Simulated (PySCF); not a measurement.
**ORD: `[C@@H]([Si@@H](C#C)P)(C)OC`, C$_{5}$H$_{11}$OPSi**

Molfile (atoms numbered from 1):
```
C5H11OPSi
     RDKit          3D

 19 18  0  0  0  0  0  0  0  0999 V2000
    2.9757    1.8260   -0.6112 C   0  0  0  0  0  0  0  0  0  0  0  0
    2.2817    0.8455   -0.6836 C   0  0  0  0  0  0  0  0  0  0  0  0
    1.2371   -0.6887   -0.6589 Si  0  0  1  0  0  4  0  0  0  0  0  0
    1.3031   -1.9266    1.1972 P   0  0  0  0  0  0  0  0  0  0  0  0
   -0.6272   -0.2031   -0.5640 C   0  0  2  0  0  0  0  0  0  0  0  0
   -0.9137    1.2688   -0.8326 C   0  0  0  0  0  0  0  0  0  0  0  0
   -0.9499   -0.6001    0.7651 O   0  0  0  0  0  0  0  0  0  0  0  0
   -2.3153   -0.7061    1.0639 C   0  0  0  0  0  0  0  0  0  0  0  0
    3.5781    2.6884   -0.5733 H   0  0  0  0  0  0  0  0  0  0  0  0
    1.5520   -1.4297   -1.8905 H   0  0  0  0  0  0  0  0  0  0  0  0
    1.3469   -0.8534    2.0673 H   0  0  0  0  0  0  0  0  0  0  0  0
    2.6865   -2.0735    1.2218 H   0  0  0  0  0  0  0  0  0  0  0  0
   -1.2179   -0.8105   -1.2677 H   0  0  0  0  0  0  0  0  0  0  0  0
   -0.3887    1.8885   -0.1095 H   0  0  0  0  0  0  0  0  0  0  0  0
   -0.5622    1.5269   -1.8280 H   0  0  0  0  0  0  0  0  0  0  0  0
   -1.9795    1.4877   -0.7751 H   0  0  0  0  0  0  0  0  0  0  0  0
   -2.3831   -1.1821    2.0411 H   0  0  0  0  0  0  0  0  0  0  0  0
   -2.7978    0.2768    1.1081 H   0  0  0  0  0  0  0  0  0  0  0  0
   -2.8356   -1.3254    0.3223 H   0  0  0  0  0  0  0  0  0  0  0  0
  1  2  3  0
  2  3  1  0
  3  4  1  0
  3  5  1  0
  5  6  1  0
  5  7  1  0
  7  8  1  0
  1  9  1  0
  3 10  1  6
  4 11  1  0
  4 12  1  0
  5 13  1  6
  6 14  1  0
  6 15  1  0
  6 16  1  0
  8 17  1  0
  8 18  1  0
  8 19  1  0
M  END
```

Computed with TDDFT B3LYP/def2-SVPD circular dichroism and optical rotation, one conformer, gas phase (PySCF 2.14.0). Geometry: GFN2-xTB.

The molecule is flexible and this is one conformer; a measurement averages over conformers.

Stereocentres: Si3 R, C5 R.

(1) What is the specific rotation at 633, 589.3, 546, 436, 405, 365, 355 nm?

(2) And for the mirror image at 589.3 nm?

(3) What is the molar rotation [Φ] = [α]·M/100 of the geometry above at 589.3 nm?

Answers

(1) [α] in deg dm⁻¹ (g/mL)⁻¹:
| λ (nm) | origin-invariant length gauge | modified velocity gauge | length gauge (centre of mass) | isotropic polarisability (au) |
| --- | --- | --- | --- | --- |
| 633 | +63.5 | +69.5 | +63.7 | 122.7 |
| 589.3 | +74.8 | +81.8 | +75.1 | 123.4 |
| 546 | +89.5 | +97.8 | +89.9 | 124.2 |
| 436 | +157.0 | +171.5 | +158.1 | 127.6 |
| 405 | +191.9 | +209.4 | +193.5 | 129.3 |
| 365 | +260.2 | +283.6 | +263.1 | 132.2 |
| 355 | +283.9 | +309.2 | +287.2 | 133.2 |

(2) -74.8 deg dm⁻¹ (g/mL)⁻¹ (origin-invariant length gauge): the same size and the opposite sign.

(3) With M = 146.20 g/mol, +109.4 deg cm² dmol⁻¹ (origin-invariant length gauge).

The first excitation lies at 5.57 eV (223 nm) with R = +12.3 × 10⁻⁴⁰ esu² cm² (velocity form).

Timing: the PySCF run behind this (19 atoms in its input) took 1.9 min of wall time on one thread of Arm Neoverse V1, with a peak memory of 1.1 GiB. The host was shared with other jobs, which can slow a run.
